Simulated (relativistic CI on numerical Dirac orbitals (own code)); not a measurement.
# Electric-dipole transitions in Rg82+

Calculated at this level of theory: Dirac-Coulomb-Breit CI, orbitals from a KLI potential per configuration, a model potential for QED, unscaled Slater integrals (own radial code, finite nucleus).

Configuration list (outside the closed core [Ar]): 3d¹⁰4s, 3d¹⁰4p, 3d¹⁰4d, 3d¹⁰4f, 3d¹⁰5s, 3d¹⁰5p, 3d¹⁰5d, 3d⁹4s², 3d¹⁰5f, 3d¹⁰5g, 3d⁹4p², 3d⁸4s4p², 3d⁹4p4d, 3d¹⁰6s, 3d⁹4s4p, 3d⁸4s4d². Levels of other configurations are missing.

```csv
λ vac (nm),Lower,Upper,A (s⁻¹),E lower (eV),E upper (eV)
0.44040,3d¹⁰4p ²P°3/2 [3],3d¹⁰5d ²D5/2 [13],6.11e+13,1134.76,3950.00
0.46580,3d¹⁰4d ²D3/2 [4],3d¹⁰5f ²F°5/2 [18],1.16e+14,1416.84,4078.59
0.49141,3d¹⁰4d ²D5/2 [5],3d¹⁰5f ²F°7/2 [19],1.26e+14,1585.33,4108.37
0.53692,3d¹⁰4f ²F°5/2 [6],3d¹⁰5g ²G7/2 [20],2.15e+14,1870.64,4179.81
0.54644,3d¹⁰4f ²F°7/2 [7],3d¹⁰5g ²G9/2 [21],2.18e+14,1924.84,4193.78
0.60460,3d¹⁰4p ²P°3/2 [3],3d¹⁰5s ²S1/2 [8],8.82e+13,1134.76,3185.43
1.0130,3d⁹4p² ²D5/2 [22],3d⁹4p4d ²D°5/2 [60],3.87e+13,4276.01,5500.00
1.0175,3d⁹4p² ²D5/2 [22],3d⁹4p4d ²F°7/2 [59],3.75e+13,4276.01,5494.53
1.0180,3d⁹4p² ²D3/2 [28],3d⁹4p4d ²F°5/2 [83],3.80e+13,4732.25,5950.23
1.0186,3d⁹4p² ²D5/2 [22],3d⁹4p4d ²P°3/2 [58],3.73e+13,4276.01,5493.26
1.0230,3d⁹4p² ²G9/2 [41],3d⁹4p4d ²H°11/2 [105],2.92e+13,5203.26,6415.26
1.0234,3d¹⁰4p ²P°1/2 [2],3d¹⁰4d ²D3/2 [4],2.78e+13,205.38,1416.84
1.0696,3d⁹4s4p ⁴F°9/2 [30],3d⁹4p² ⁴F9/2 [94],2.01e+13,4978.23,6137.43
1.0779,3d⁹4s² ²D5/2 [12],3d⁹4s4p ²D°5/2 [37],3.28e+13,3866.75,5016.98
1.0782,3d⁹4s4p ⁴D°5/2 [14],3d⁹4p² ⁴D7/2 [38],1.83e+13,4045.75,5195.67
1.0811,3d⁹4s² ²D5/2 [12],3d⁹4s4p ²P°3/2 [36],3.28e+13,3866.75,5013.59
1.0820,3d⁹4s² ²D3/2 [23],3d⁹4s4p ²F°5/2 [56],3.20e+13,4320.74,5466.64
1.0830,3d⁹4s² ²D5/2 [12],3d⁹4s4p ²F°7/2 [35],3.27e+13,3866.75,5011.62
1.0846,3d⁹4s4p ²F°5/2 [25],3d⁹4p² ²G7/2 [72],2.33e+13,4514.78,5657.94
1.0850,3d⁹4s4p ²F°7/2 [15],3d⁹4p² ²G9/2 [41],2.34e+13,4060.55,5203.26
1.0926,3d¹⁰4s ²S1/2 [1],3d¹⁰4p ²P°3/2 [3],2.41e+13,0.00,1134.76
1.1013,3d⁹4s4p ²F°7/2 [35],3d⁹4p² ⁴F9/2 [94],2.42e+13,5011.62,6137.43
2.1342,3d¹⁰5p ²P°1/2 [9],3d¹⁰5d ²D3/2 [11],8.59e+12,3285.57,3866.52
2.2794,3d¹⁰5s ²S1/2 [8],3d¹⁰5p ²P°3/2 [10],7.09e+12,3185.43,3729.36
2.7321,3d¹⁰4d ²D3/2 [4],3d¹⁰4f ²F°5/2 [6],1.40e+12,1416.84,1870.64
2.7517,3d¹⁰4p ²P°3/2 [3],3d¹⁰4d ²D5/2 [5],2.02e+12,1134.76,1585.33
3.6519,3d¹⁰4d ²D5/2 [5],3d¹⁰4f ²F°7/2 [7],6.33e+11,1585.33,1924.84
5.6191,3d¹⁰5p ²P°3/2 [10],3d¹⁰5d ²D5/2 [13],6.69e+11,3729.36,3950.00
5.8463,3d¹⁰5d ²D3/2 [11],3d¹⁰5f ²F°5/2 [18],5.05e+11,3866.52,4078.59
7.8289,3d¹⁰5d ²D5/2 [13],3d¹⁰5f ²F°7/2 [19],2.29e+11,3950.00,4108.37
```

Terms are leading LS components. Brackets give the number of a level in order of energy, since labels repeat. The list gives strong lines, with weight on those to low levels, without lines whose two gauges differ by over a factor of 2.5, among the lowest 166 of 912 levels, so that lines to higher ones, which can be the strongest, are missing. Levels whose partners in the same complex of configurations lie outside the list can be far off, and so can their lines. Rates are taken at the computed energies, electric ones in the length gauge.

At this charge energies of transitions that change n are usually good to better than 1 %, and those within a shell (Δn = 0) to a few per cent.

LS names give the leading component of a level, which can be under half, so a name can repeat, a term be missing and a line seem to break the LS rules.

Time and hardware: the calculation behind this took 0.91 s of wall time on one thread (processor not recorded).
